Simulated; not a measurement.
`N[SiH]1OC1=O` + H–F → `O=C1O[SiH]1F` + NH₃ at 700 K and 1 bar (ligand exchange at the Si–N bond).

Isolated molecules relaxed with PBE0-D4/def2-TZVP; ΔE leaves out vibrations. CCSD(T)/CBS adds triple-zeta CCSD(T) − MP2 to the extrapolated MP2 energy (def2 sets, frozen cores). This one scheme is used for every species. One conformer a species, not always the lowest.

| species | CCSD(T)/CBS energy (Eh) | H − E (kJ/mol) | S (J/(mol·K)) |
| --- | --- | --- | --- |
| `N[SiH]1OC1=O` | -534.00815 | 189.9 | 415.0 |
| H–F | -100.39570 | 45.2 | 198.5 |
| `O=C1O[SiH]1F` | -577.91535 | 116.8 | 382.4 |
| NH₃ | -56.50880 | 116.9 | 226.5 |

H − E and S are ideal-gas, rigid-rotor, harmonic terms from PBE0-D4/def2-TZVP, for one conformer and one mirror image of each species. 1 Eh = 2625.50 kJ/mol, R = 8.31446 J/(mol·K).

By hand: ΔE, ΔH, ΔS and ΔG.

ΔE = (-577.91535) + (-56.50880) − (-534.00815) − (-100.39570) = -0.02030 Eh = -53.3 kJ/mol. Δ(H − E) = 116.8 + 116.9 − 189.9 − 45.2 = -1.4, so ΔH = -54.7 kJ/mol. ΔS = 382.4 + 226.5 − 415.0 − 198.5 = -4.6 J/(mol·K). ΔG = -54.7 − 700 × (-4.6)/1000 = -51.5 kJ/mol.

By hand: the equilibrium constant, and the temperature at which ΔG would vanish if ΔH and ΔS stayed fixed.

log₁₀ K = −ΔG/(RT ln 10) = 3.8. ΔG = 0 at ΔH/ΔS = 11891 K, far beyond where these terms or the molecules hold.

The number of gas molecules stays the same, so ΔS is small and ΔH decides. A doubt of 5 kJ/mol in ΔE shifts log₁₀ K by 0.4 here. Other conformers and mirror images would add mixing entropy, several J/(mol·K) or more a flexible species. These are equilibria of isolated gas molecules and say nothing of rates. Largest T1 diagnostic: 0.017 (customary marks: 0.02 for closed shells, 0.045 for open ones).

Wall times of runs on species here (2 to 8 atoms): PBE0-D4/def2-TZVP relaxation (4 runs), 0.76 to 39 s each; PBE0-D4/def2-TZVP vibrational analysis (4 runs), 1.2 to 94 s each. They ran on 2 threads of various AMD EPYC, Arm Neoverse and Intel Xeon processors (where recorded). Some hosts were shared, and the program was a development build.
